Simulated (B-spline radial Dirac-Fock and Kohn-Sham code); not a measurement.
## X-ray emission lines of Ac⁺

System: actinium as Ac⁺ in the configuration [Rn] 7s1 7p1 (not the ground configuration).

Method: multi-electron Dirac-Fock with separately optimised hole states, Breit and Lamb-shift corrections added in first order. Computed with an atomic code on a B-spline grid. A line energy is the difference of two single-hole energies; the list is a selection of electric-dipole transitions between resolved j subshells. Correlation energy is missing from these numbers.

```tsv
line	energy (eV)	wavelength (Å)
K-P3	106737.6	0.11616
K-P2	106730.3	0.11617
K-O3	106576.0	0.11633
K-O2	106533.5	0.11638
Kβ2'	105821.7	0.11716
Kβ2''	105630.4	0.11738
Kβ1	102829.0	0.12057
Kβ3	102088.9	0.12145
Kα1	90881.3	0.13642
Kα2	87669.6	0.14142
L1-P3	19838.3	0.62497
L1-P2	19831.0	0.62520
```
